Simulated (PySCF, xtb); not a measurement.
Ga(F)(OH)2(OH2) (FGaH4O3), SMILES O.[Ga]([OH])([F])[OH] (of its parts, which are bonded in the computed structure), neutral, multiplicity 1. Other conformers were not sampled.

Harmonic wavenumbers (cm⁻¹) from GFN2-xTB (xtb) at its own minimum, in rising order: 94, 119, 133, 150, 160, 189, 239, 275, 294, 423, 440, 489, 530, 576, 668, 671, 1422, 3477, 3500, 3647, 3666.

What does PBE-D3(BJ)/def2-SVP (PySCF) give at its own minimum? (Estimate from the structure and the level; the computed values follow.)

74, 128, 158, 174, 221, 239, 254, 319, 407, 602, 611, 672, 703, 774, 808, 844, 1568, 3438, 3676, 3736, 3755. Paired by order, the mean absolute difference is 101 cm⁻¹ and the zero-point energies are 30.3 and 33.1 kcal/mol.
